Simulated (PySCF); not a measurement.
## Radial density of Ds⁸⁶⁺ (darmstadtium, charge +86)

UHF, [Ar] 3d6, high-spin 5D determinant. Calculation: PySCF 2.14, in an even-tempered Gaussian basis (16 s from 34 bohr⁻², ratio 2.5; 13 p from 44 bohr⁻², ratio 2.5; 7 d from 44 bohr⁻², ratio 2.5; 4 f from 160 bohr⁻², ratio 2.7; 3 g from 240 bohr⁻², ratio 2.7); scalar relativity by spin-free X2C-1e.

```tsv
r (bohr)	4πr²ρ (e/bohr)	4πr²(ρα − ρβ)
0.0146	144.2	0.2249
0.0245	203.5	2.0709
0.0413	187.6	12.3442
0.0694	131.2	36.1420
0.117	132.2	32.4420
0.196	16.45	4.0123
0.330	0.1079	0.0314
```

Densities and radii are taken from the X2C orbitals without a picture-change correction, which distorts them close to the nucleus.

Spin-orbit coupling is strong in this species (close to jj coupling), so the high-spin LS determinant is a model state, not a physical level.

Time and hardware: the PySCF run behind this took 24 s on one thread of Arm Neoverse N1. The host was shared, so the time is rough. Work shared with other runs, such as the integrals, isn't counted.
